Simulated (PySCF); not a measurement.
**Excitation energy of Fm by level of theory**

Fm [Rn] 5f12 7s2 (high-spin determinant) → Fm [Rn] 5f11 6d1 7s2 (high-spin determinant), as a difference of total energies. Calculation: PySCF 2.14, in cc-pVDZ-X2C (9s8p6d4f1g, 100 functions); scalar relativity by spin-free X2C-1e. Correlated levels: valence: [Xe] 4f14 5d10 frozen; valence and next inner shell: [Kr] 4d10 4f14 frozen. The calculations carry no spin-orbit coupling.

```csv
method,excitation energy (eV)
UHF,1.676
LDA,4.748
PBE,4.460
PBE0,3.895
r2SCAN,3.633
MP2 (valence),4.349
SCS-MP2 (valence),4.153
MP2 (valence and next inner shell),4.349
SCS-MP2 (valence and next inner shell),4.063
```

Q: How much does correlation contribute at MP2 (valence and next inner shell)?

A: 4.349 − (1.676) = 2.673 eV, measured against UHF.

A first-order spin-orbit estimate (lowest level to lowest level, LS coupling) adds -0.074 eV.

One determinant can mix LS terms or lose the atom's symmetry, so its energy needn't be that of a pure term.
